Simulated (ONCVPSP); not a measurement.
## Building the ONCV potential for molybdenum (Wu-Cohen, fully relativistic).

* Element: molybdenum
* Generator: ONCVPSP 4.0.1
* Type: optimised norm-conserving Vanderbilt (ONCV)
* Functional: Wu-Cohen
* Relativity: fully relativistic
* Frozen core: [Ar] 3d10
* Valence charge: 14
* Reference configuration: 4s2 4p6 4d5 5p1
* Partial waves: 4s: rc 1.55 bohr, ncon 4, nbas 8, qcut 7.7 1/bohr, 1 projector; 4p+5p: rc 1.75 bohr, ncon 3, nbas 6, qcut 9.7 1/bohr, 2 projectors; 4d: rc 1.65 bohr, ncon 4, nbas 8, qcut 5 1/bohr, 2 projectors, debl 2.9 Ha
* Local potential: polynomial inside 1.10 bohr (lpopt 3, dvloc0 4 Ha)
* Core correction: none

Open shells are filled in proportion to 2j + 1.

What the tests gave:

- Cutoffs needed: 52 Ha and 84 Ha (the cutoffs (Ha) at which the residual kinetic energy of the hardest occupied pseudo-wave falls to 1 and 0.1 mHa per electron)
- Ghost test: no bound ghost flagged; no localised positive-energy state flagged
- Largest excitation error: +251 meV (all-electron minus pseudo) for 4s2 4p6 4d4 5s1 5p1, out of 4 test configurations

Generation and tests took about 5.8 s on one core of a shared server CPU.
